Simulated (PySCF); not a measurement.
## Computed structure and properties of Gd(NC)3

System: Gd(NC)3 (singlet in the valence; each metal's 4f electrons, 7 of them, lie in its core potential, out of spins and levels); start: template (D3h). Method: PySCF 2.14.0, RKS PBE0, Gd lcecp-1-SVP with ECP53, N def2-SVP, C def2-SVP; non-relativistic Hamiltonian with scalar-relativistic core potentials where named; density fitting; no spin-orbit coupling.

Input of the relaxation:

```python
mol = gto.M(atom='''
Gd    -0.00000     0.00000    -0.00000
N      2.35522    -0.00002    -0.00000
C      3.53522    -0.00003    -0.00000
N     -1.17759     2.03969     0.00000
C     -1.76758     3.06160     0.00000
N     -1.17763    -2.03967    -0.00000
C     -1.76763    -3.06157    -0.00000''',
    basis={'Gd': 'lcecp-1-SVP', 'N': 'def2-SVP', 'C': 'def2-SVP'},
    ecp={'Gd': 'lcecp-1-SVP'},
    charge=0, spin=0)
mf = dft.RKS(mol, xc='PBE0')
mf.grids.atom_grid = (50, 194)  # f atoms: unpruned, at least (60, 302)
mf = mf.density_fit()  # fitting sets: Gd AutoAux, N def2-universal-JKFIT, C def2-universal-JKFIT
mf.conv_tol = 1e-08; mf.max_cycle = 55
mf.kernel(dm0)  # dm0: converged density of the start geometry
# quasi-Newton relaxation in Cartesian coordinates to a largest gradient under 0.00045 Eh/bohr, steps kept in the point group
```

Run from Python with OMP_NUM_THREADS=2; the lines above give its settings. Where DIIS fails, smearing, a level shift and second-order steps follow.
It took 20 s on 2 threads of Arm Neoverse V2, on a shared host, from the converged density of the start.

Course of the relaxation:

```json
{"step": "0", "energy above end (eV)": "0.3577", "largest force component within the symmetry (eV/Å)": "2.322"}
{"step": "1", "energy above end (eV)": "0.1205", "largest force component within the symmetry (eV/Å)": "1.190"}
{"step": "2", "energy above end (eV)": "0.0041", "largest force component within the symmetry (eV/Å)": "0.205"}
{"step": "3", "energy above end (eV)": "0.0001", "largest force component within the symmetry (eV/Å)": "0.019"}
{"step": "4", "energy above end (eV)": "0.0000", "largest force component within the symmetry (eV/Å)": "0.002"}
```

Relaxed geometry (D3h):

```xyz
7

Gd    0.0000    0.0000    0.0000
N     2.2238    0.0000    0.0000
C     3.4108    0.0000    0.0000
N    -1.1119    1.9258    0.0000
C    -1.7054    2.9538    0.0000
N    -1.1119   -1.9258    0.0000
C    -1.7054   -2.9538    0.0000
```

```csv
contact,Å
Gd1–N2 (NC),2.224
Gd1–N4 (NC),2.224
Gd1–N6 (NC),2.224
```

On the finer grid (75, 302):

* HOMO: -8.74 eV
* LUMO: -3.51 eV
* Dipole about the centre of mass: 0.00 D
* Set of Mulliken populations of Gd1 outside the core potential: s 2.21, p 6.26, d 1.07, f 0.06
* D3(BJ) dispersion energy (not in the energies): -0.186 eV

```json
{"atom": "Gd1", "Mulliken (e)": "1.40", "Löwdin (e)": "0.91", "spin (e)": "0.00"}
{"atom": "N2", "Mulliken (e)": "-0.37", "Löwdin (e)": "-0.26", "spin (e)": "0.00"}
{"atom": "C3", "Mulliken (e)": "-0.09", "Löwdin (e)": "-0.04", "spin (e)": "0.00"}
{"atom": "N4", "Mulliken (e)": "-0.37", "Löwdin (e)": "-0.26", "spin (e)": "0.00"}
{"atom": "C5", "Mulliken (e)": "-0.09", "Löwdin (e)": "-0.04", "spin (e)": "0.00"}
{"atom": "N6", "Mulliken (e)": "-0.37", "Löwdin (e)": "-0.26", "spin (e)": "0.00"}
{"atom": "C7", "Mulliken (e)": "-0.09", "Löwdin (e)": "-0.04", "spin (e)": "0.00"}
```

The 4f levels lie in the core potential and are missing. Their spin isn't counted.

On the grid (50, 194), as all that follows. Harmonic modes: a minimum within the noise of the softest modes; lowest -15 cm⁻¹ (negative: unstable), highest 2152 cm⁻¹, zero-point energy 0.532 eV.

Taking off one NC (charge -1, singlet; the rest: singlet) in vacuum, both parts rigid, costs 8.92 eV; the small basis without counterpoise inflates it. Most of it is the attraction of opposite charges; other ways to part are cheaper, and one spin state was tried for the rest.

Rigid scan of NC along the line from its metal:

```tsv
distance to N2 (Å)	energy (eV)
1.92	0.950
2.02	0.366
2.12	0.080
2.22	0.000
2.32	0.061
2.42	0.217
2.62	0.685
2.92	1.516
3.32	2.546
3.82	3.533
```

One start shape was tried, so this needn't be the lowest isomer.

An lcecp potential fixes the number of 4f electrons, so in runs with it no electron can move into or out of that shell.
